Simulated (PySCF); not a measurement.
# CH12N2OSi3

CH12N2OSi3 is a molecule, neutral, singlet. The structure, one conformer, was relaxed in the gas phase by PBE0-D3(BJ)/def2-SVP. No frequency run checks that it is a minimum.

SMILES: C[Si](O)(N[SiH3])N[SiH3]

```csv
atom,x (Å),y (Å),z (Å)
Si1,0.788,0.534,-0.303
C2,-0.143,0.942,-1.869
N3,-0.358,0.561,1.003
Si4,-2.077,0.837,0.970
N5,1.509,-1.035,-0.282
Si6,0.828,-2.420,0.521
O7,2.068,1.584,-0.093
H8,0.538,0.907,-2.733
H9,-0.600,1.944,-1.838
H10,-0.946,0.210,-2.050
H11,0.036,0.425,1.932
H12,-2.431,2.214,0.495
H13,-2.778,-0.127,0.067
H14,-2.591,0.670,2.362
H15,2.435,-1.139,-0.685
H16,-0.594,-2.643,0.115
H17,1.637,-3.614,0.126
H18,0.853,-2.326,2.016
H19,1.878,2.511,-0.260
```

Shieldings: GIAO PBE0/pcSseg-1. Shifts are against computed references at the same level: C TMS (σ 184.4 ppm), H TMS (σ 31.27 ppm), Si TMS (σ 352.0 ppm). Core levels by delta-SCF with SCAN, pcX-2 on the ionised atom and pcseg-1 elsewhere, spin-free X2C (2p3/2 is the spin-free 2p value less a third of a first-order spin-orbit splitting); from the vacuum level, for chosen atoms.

Q: Give the shieldings and core levels atom by atom.

A: 
```tsv
atoms	bonded to	σ (ppm)	δ (ppm)	core level (eV)
Si1	1 C + 2 N + 1 O	370.1	-18.1	2p3/2 107.17
C2	1 Si + 3 H	186.5	-2.1	1s 290.17
N3	2 Si + 1 H	239.8	-	1s 404.05
Si4	1 N + 3 H	407.9	-55.9	-
N5	2 Si + 1 H	247.6	-	1s 403.91
Si6	1 N + 3 H	410.1	-58.1	-
O7	1 Si + 1 H	263.0	-	1s 538.22
H8 H9 H10	1 C	31.05	0.22	-
H11	1 N	30.80	0.46	-
H12 H13 H14	1 Si	26.63	4.63	-
H15	1 N	31.10	0.17	-
H16 H17 H18	1 Si	26.68	4.58	-
H19	1 O	29.94	1.33	-
```

Values are those of this one static structure, with the three H of a rotating XH3 group averaged; atoms that internal rotation interchanges would show their mean in an NMR spectrum.

Q: By CAM-B3LYP/def2-SVPD (TDDFT singlets, Tamm-Dancoff triplets, ionisation by delta-SCF), where does absorption start, and what does vertical ionisation take?

A: The lowest singlet lies at 6.56 eV (f 0.015), the strongest of the first 6 at 7.69 eV (f 0.035), the lowest triplet at 6.27 eV; vertical ionisation takes 9.47 eV.

Cost: 3 timed runs behind this (inputs of 19 atoms) took 27 s to 4.1 min of wall time each, on one thread of Arm Neoverse V2. Of these: PBE0/pcSseg-1 NMR shielding, 27 s; TDDFT CAM-B3LYP/def2-SVPD, 4.1 min. Each time covers all that its run computed. The hosts were shared, so the times are rough.
